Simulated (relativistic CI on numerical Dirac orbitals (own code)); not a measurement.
Radial Dirac CI calculation of Rn.

Command:

```sh
python run_levels.py task.json out
```

Input:

```
atom Rn  Z=86  charge=0  electrons=86
nucleus A=222  rms_radius_fm=5.6915
hamiltonian dirac-coulomb  breit=on  qed=on  c_scale=1
orbitals kli  potential=per-configuration
slater_scale 1
correlation none
mixing on
grid step=0.0125 r_max=323.6
scf mixing=1.8 start=green max_iterations=95 tolerance=2e-08 node_fill=0.05
configurations
  [Xe] 4f14 5d10 6s2 6p6
  [Xe] 4f14 5d10 6s2 6p5 6d
  [Xe] 4f14 5d10 6s2 6p5 7s
end
```

Output:

```
SCF 1: [Xe] 4f14 5d10 6s2 6p6
 iter      energy (Ha)   residual   last orbital (Ha)
    1    -23585.844865   1.84e+00     -0.51503
    2    -22934.146413   1.35e+01     -0.12053
    3    -23582.569034   1.68e+00     -1.38499
    4    -23600.499934   7.92e-01     -0.70544
    5    -23601.512853   4.35e-01     -0.71263
    6    -23601.626371   3.62e-01     -0.65578
    7    -23601.443354   4.93e-01     -0.75591
    8    -23601.788583   1.78e-01     -0.51030
    9    -23601.669475   3.27e-01     -0.63162
   10    -23601.822986   7.92e-02     -0.43524
   11    -23601.824738   5.45e-03     -0.37530
   12    -23601.824167   1.06e-02     -0.37178
   13    -23601.825220   9.06e-04     -0.37991
   14    -23601.825263   1.49e-03     -0.38026
   15    -23601.825160   6.96e-05     -0.37913
   16    -23601.825170   4.71e-05     -0.37921
   17    -23601.825167   4.11e-06     -0.37918
   18    -23601.825166   4.76e-07     -0.37918
   19    -23601.825166   3.61e-08     -0.37918
   20    -23601.825166   2.96e-08     -0.37918
   21    -23601.825166   7.00e-09     -0.37918
SCF 2: [Xe] 4f14 5d10 6s2 6p5 6d
 iter      energy (Ha)   residual   last orbital (Ha)
    1    -23585.965036   1.79e+00     -0.06691
    2    -22949.288686   1.31e+01     -0.03844
    3    -23581.084553   1.70e+00     -0.76646
    4    -23600.070801   8.02e-01     -0.22721
    5    -23601.124661   4.42e-01     -0.22734
    6    -23601.230961   3.77e-01     -0.19918
    7    -23601.192608   4.05e-01     -0.21225
    8    -23601.384653   2.39e-01     -0.13676
    9    -23601.383335   2.41e-01     -0.13724
   10    -23601.477475   1.50e-02     -0.06615
   11    -23601.473203   3.73e-02     -0.06211
   12    -23601.475349   2.83e-02     -0.06157
   13    -23601.474950   2.57e-02     -0.06211
   14    -23601.476210   1.97e-02     -0.06211
   15    -23601.475078   1.22e-02     -0.06236
   16    -23601.477619   3.16e-03     -0.06261
   17    -23601.477206   1.37e-03     -0.06251
   18    -23601.477275   2.38e-04     -0.06248
   19    -23601.477246   7.05e-05     -0.06244
   20    -23601.477258   1.61e-04     -0.06230
   21    -23601.477260   1.29e-05     -0.06235
   22    -23601.477262   4.62e-06     -0.06235
   23    -23601.477261   1.90e-06     -0.06235
   24    -23601.477261   3.41e-07     -0.06235
   25    -23601.477261   1.79e-07     -0.06235
   26    -23601.477261   3.97e-08     -0.06235
   27    -23601.477261   3.46e-09     -0.06235
SCF 3: [Xe] 4f14 5d10 6s2 6p5 7s
 iter      energy (Ha)   residual   last orbital (Ha)
    1    -23586.017533   1.79e+00     -0.14652
    2    -22945.562599   1.31e+01     -0.08250
    3    -23581.219770   1.70e+00     -0.69712
    4    -23600.176566   8.01e-01     -0.28112
    5    -23601.231614   4.40e-01     -0.27834
    6    -23601.329969   3.75e-01     -0.25483
    7    -23601.099069   5.30e-01     -0.31552
    8    -23601.461182   2.48e-01     -0.20513
    9    -23601.485300   2.15e-01     -0.19166
   10    -23601.541832   7.09e-02     -0.14873
   11    -23601.540037   2.44e-02     -0.12421
   12    -23601.541716   1.14e-02     -0.12594
   13    -23601.542332   4.53e-03     -0.12700
   14    -23601.542481   1.98e-03     -0.12754
   15    -23601.542575   6.64e-04     -0.12779
   16    -23601.542616   7.51e-05     -0.12793
   17    -23601.542612   2.49e-06     -0.12792
   18    -23601.542612   5.03e-07     -0.12792
   19    -23601.542612   9.36e-07     -0.12792
   20    -23601.542612   5.44e-08     -0.12792
   21    -23601.542612   2.30e-08     -0.12792
   22    -23601.542612   7.17e-09     -0.12792
orbital energies (Ha): 5s -7.4484  5p1/2 -5.6496  5p3/2 -4.4645  5d3/2 -1.8894  5d5/2 -1.7304  6s -0.9188  6p1/2 -0.5062  6p3/2 -0.3792
configuration averages (Ha): Dirac-Coulomb, Breit, QED
  6p6                         -23601.825166   29.373778   20.394319
  6p5 6d                      -23601.477261   29.373207   20.394418
  6p5 7s                      -23601.542612   29.373282   20.394594
levels: no., configuration, term, J, E (cm-1), weight
   1 6p6                    1S   0                0.0  1.00
   2 6p5 7s                 3P*  2            50364.7  0.99
   3 6p5 7s                 1P*  1            52266.1  0.62
   4 6p5 6d                 3P*  0            63017.1  0.99
   5 6p5 6d                 3P*  1            63982.5  0.83
   6 6p5 6d                 3F*  4            64429.2  1.00
   7 6p5 6d                 3P*  2            65031.5  0.53
   8 6p5 6d                 3F*  3            65349.3  0.56
   9 6p5 6d                 3D*  3            66222.3  0.69
  10 6p5 6d                 1D*  2            66295.5  0.40
  11 6p5 6d                 1P*  1            69704.5  0.57
  12 6p5 7s                 3P*  0            83039.6  0.99
  13 6p5 7s                 3P*  1            83518.3  0.64
  14 6p5 6d                 3D*  2            97247.9  0.42
lowest total energy -23552.057070 Ha
end: converged
```

Against the reference input this run has: SCF mixing 1.8. The reference run ends at -23552.057070 Ha with Breit and QED terms. The iteration limit was 95 against 150. The change (SCF mixing 1.8) leaves the energy and the levels as they were.

With so few configurations and no correlation, terms lie too far apart (by 10 to 50 % or more near neutrality), their order can be wrong, and levels of other configurations are missing.

Run time about 1.4 s of CPU on one thread of AMD EPYC 7R43 64-Core (shared host).
